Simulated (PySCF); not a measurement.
**Stationary points of AcSCl**

Method: B3LYP in PySCF with Ac Stuttgart RSC 1997 with ECP60, S def2-SVP, Cl def2-SVP; scalar-relativistic core potentials, no spin–orbit coupling; density-fitted integrals.

Relaxations began from a few typed shapes. The search is not exhaustive: other isomers or separated fragments can lie lower, and high-lying points may rest on an excited occupation.

Problem. Order these stationary points by electronic energy, lowest first, in kJ/mol from the lowest minimum.
A. singlet C∞v: Ac–Cl 2.815 Å, Ac–S 2.539 Å; Cl–Ac–S 180.0°
B. singlet Cs: Ac–Cl 2.704 Å, Ac–S 2.511 Å; Cl–Ac–S 111.8°

Solution. B (0.0), A (53.1).

Problem. Which of them are minima?

Solution. By energy in kJ/mol, 0.0: minimum; 53.1: saddle point, 2 imaginary modes.

Formally Ac is in oxidation state +3, with 0 electrons left for the f, d and s shells; the Mulliken f population is 0.38.

For the lowest minimum: spin–orbit coupling, left out here, can matter for elements this heavy.

Run times: of two timed runs behind this (inputs of 3 atoms), the shorter took 55 s of wall time and the longer 60 s, on 4 threads (processor not recorded).
